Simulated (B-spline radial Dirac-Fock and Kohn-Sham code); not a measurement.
## Md⁴⁺: scattering cross sections and density moments

System: mendelevium as Md⁴⁺, [Rn] 5f11.

Level of theory: relativistic Hartree-Fock (Dirac-Fock) wave functions, averaged over the configuration; a radial B-spline solver.

| Quantity | Value |
| --- | --- |
| Sum of ⟨r⟩ | 46.67 bohr |
| Sum of ⟨r²⟩ | 43.89 bohr² |
| Sum of ⟨1/r⟩ | 937.01 per bohr |
| Langevin diamagnetic susceptibility | -34.8 × 10⁻⁶ cm³/mol |
| Lamb shielding (α²/3)Σ⟨1/r⟩ | 16630 ppm |

Coherent scattering is the Thomson cross section weighted by f₀², without anomalous dispersion; incoherent scattering is Klein-Nishina weighted by S. The Lamb formula is the non-relativistic shielding expression. Electron correlation is left out.

| hν (keV) | coherent (b) | incoherent (b) | incoherent per electron (b) |
| --- | --- | --- | --- |
| 1 | 6127 | 0.7037 | 0.00725 |
| 2 | 5774 | 2.398 | 0.0247 |
| 17.4793 | 1552 | 23.51 | 0.242 |
| 20 | 1332 | 25.45 | 0.262 |
| 50 | 386.0 | 36.17 | 0.373 |
| 100 | 128.2 | 38.77 | 0.400 |
| 200 | 39.05 | 35.71 | 0.368 |
| 1000 | 1.977 | 20.19 | 0.208 |

Incoherent scattering overtakes coherent scattering between 200 and 1000 keV.

Values without a named source are computed, but for edge energies of neutral atoms, which are taken from tables.
